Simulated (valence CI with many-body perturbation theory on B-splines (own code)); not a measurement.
At LXV: what the settings do

Calculated by relativistic CI+MBPT: three valence electrons over a frozen Dirac-Fock core [Ar], radial functions for each j: 6 s, 6 p, 5 d, 5 f, 1 g, with the one-electron correlation potential Σ1 (screened to all orders), the two-electron term Σ2, the three-electron term Σ3, Breit, model QED; selected single and double excitations, second order for the rest, scaled by the run's own slope (own B-spline code, finite nucleus).

No measured spectrum was set against this ion. As an estimate, large intervals hold to a few tenths of a per cent, small ones and those within an open d or f shell to about a per cent. The list stops below the first excitations out of the core. Only levels of the ground parity were solved; by the run's estimate the other parity begins above the list, which can be wrong where configurations are misplaced.

The reference run has the lowest level (3d3/2^3) J=3/2 and an ionisation energy of 7231.07 eV. Its largest variational space holds 2178 state functions.

Levels are named by their leading jj configuration (3d3/2^4 stands for four electrons in 3d with j = 3/2), which in mixed levels can hold well under half, so a name can repeat and another be missing. Letters in brackets count levels of one name in rising energy.

Changed runs:
A. averaging of valence orbitals over low configurations on → off; core polarisation of operators on → off
B. correlating orbitals by l 3 3 3 3 1 → 4 4 0 0 0; scale of Σ2 1 → 0.8
C. selection threshold (hartree) 2e-08 → 1e-06
D. scale of Σ2 1 → -1 (bad on purpose)

Excitation energies of the reference run in cm⁻¹, and shifts in cm⁻¹:

| Level | Reference | A | B | C | D |
| --- | --- | --- | --- | --- | --- |
| (3d3/2^2 3d5/2) J=5/2 [a] | 1065760 | +159 | -2336 | 0 | -9655 |
| (3d3/2^2 3d5/2) J=3/2 | 1123990 | +58 | -1094 | -0.2 | -3795 |
| (3d3/2^2 3d5/2) J=9/2 | 1154560 | +16 | -1888 | +0.1 | -9591 |
| (3d3/2^2 3d5/2) J=7/2 | 1162980 | +27 | -1405 | -0.1 | -6279 |
| (3d3/2^2 3d5/2) J=1/2 | 1176410 | -34 | -117 | -0.1 | +771 |
| (3d3/2^2 3d5/2) J=5/2 [b] | 1414210 | -255 | +2437 | 0 | +5988 |
| (3d3/2 3d5/2^2) J=7/2 | 2211400 | +169 | -3271 | 0 | -15527 |
| Ionisation energy (eV) | 7231.07 | +0.04 | -1.73 | 0 | -12.60 |

Run times: 5 timed runs behind this took 15 to 25 s of wall time each (median 24 s), on one thread of Arm Neoverse N1. The hosts were shared with other jobs.
